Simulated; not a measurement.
Reactions of C2H5AlF2O, SMILES `CC[O][Al]([F])[F]`.

Program: an electronic-structure code. Geometries: PBE0-D4/def2-TZVP. ΔE: electronic, gas phase. CBS: MP2 limit from def2 TZ/QZ plus the TZ coupled-cluster correction, frozen cores. This one scheme is used for every species. For Br, Se outer-core shells are correlated without core-valence functions, which leaves a few kJ/mol of doubt a bond. Scalar relativity is left out up to krypton. Each species was taken in one conformer, which may not be the lowest. Close contacts that the SMILES don't draw, and that count in the energies: H···Al 1.92 Å in `B[S][Al]([F])[F]`; F···Al 2.03 Å in `[F][Al]([F])[O]CC(F)(F)F`.

(1) Order these by ΔE at CCSD(T)/CBS, lowest first. (Estimate.)
A. `CC[O][Al]([F])[F]` + `OCC(F)(F)F` → `[F][Al]([F])[O]CC(F)(F)F` + ethanol
B. `CC[O][Al]([F])[F]` + `FB[SeH]` → `CC[Se]BF` + `[OH][Al]([F])[F]`
C. `CC[O][Al]([F])[F]` + `BSBC` → `B[S][Al]([F])[F]` + `CBOCC`
D. `CC[O][Al]([F])[F]` + `C[SiH](F)F` → `[F][AlH][F]` + `CCO[Si](C)(F)F`
E. `CC[O][Al]([F])[F]` + HBr → `[F][Al]([F])[Br]` + ethanol
F. `CC[O][Al]([F])[F]` + `BSC(O)O` → `BSC(O)OC` + `C[O][Al]([F])[F]`
G. `CC[O][Al]([F])[F]` + `C=CCC#N` → `C=C[CH2][Al]([F])[F]` + `CCOC#N`
H. `CC[O][Al]([F])[F]` + CH₃SH → `C[S][Al]([F])[F]` + ethanol

Largest T1 diagnostic: 0.015, for `B[S][Al]([F])[F]`.

Answers

(1) C (-62.2 kJ/mol), B (-53.8 kJ/mol), E (-24.3 kJ/mol), A (-14.2 kJ/mol), D (-0.6 kJ/mol), H (+25.0 kJ/mol), F (+53.9 kJ/mol), G (+186.5 kJ/mol).

Wall times of runs on species here (2 to 15 atoms): PBE0-D4/def2-TZVP relaxation (23 runs), 2.5 to 71 s each on 2 to 4 threads, plus one NVIDIA H100 GPU for 3 of the runs; PBE0-D4/def2-TZVP vibrational analysis (17 runs), 3.5 s to 5 min each on 2 to 4 threads. They ran on various AMD EPYC, Arm Neoverse and Intel Xeon processors (where recorded). Some hosts and some GPUs were shared with other jobs. The program was a development build.
